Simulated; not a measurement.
Results of a calculation; reference values are marked as such.
Species: the titanium ion Ti4+. Configuration: [Ar].

Level of theory: non-relativistic Kohn-Sham, LDA (Slater exchange, Perdew-Wang correlation), spin-polarised, spherical densities, point nucleus (a radial shooting solver on a logarithmic mesh with Libxc functionals).

Energy parts (eV):
| part | energy |
|---|---|
| total | -22963.104 |
| kinetic | 22932.792 |
| electron-nucleus | -53471.606 |
| Hartree | 8618.592 |
| exchange-correlation | -1042.882 |

Orbitals (lengths in bohr, moments of r in powers of bohr):
orbital  occ.  eigenvalue (eV)      <r>
1s          2        -4878.256  0.07032
2s          2        -585.3350   0.3285
2p          6        -498.8740   0.2913
3s          2        -112.7616   0.9824
3p          6         -89.3478    1.028

The highest occupied level is 3p at -89.348 eV. The density falls to 0.001 e/bohr^3 at r = 2.52 bohr. Summed over all electrons, <r^2> = 10.50 bohr^2, which gives a Langevin (diamagnetic) susceptibility term of -8.32 x 10^-6 cm^3/mol. Virial ratio -V/T = 2.00132. The electron density at the nucleus is 7102 e/bohr^3.

Cost: the calculation behind this took 0.18 s (wall time) on one thread (processor not recorded).
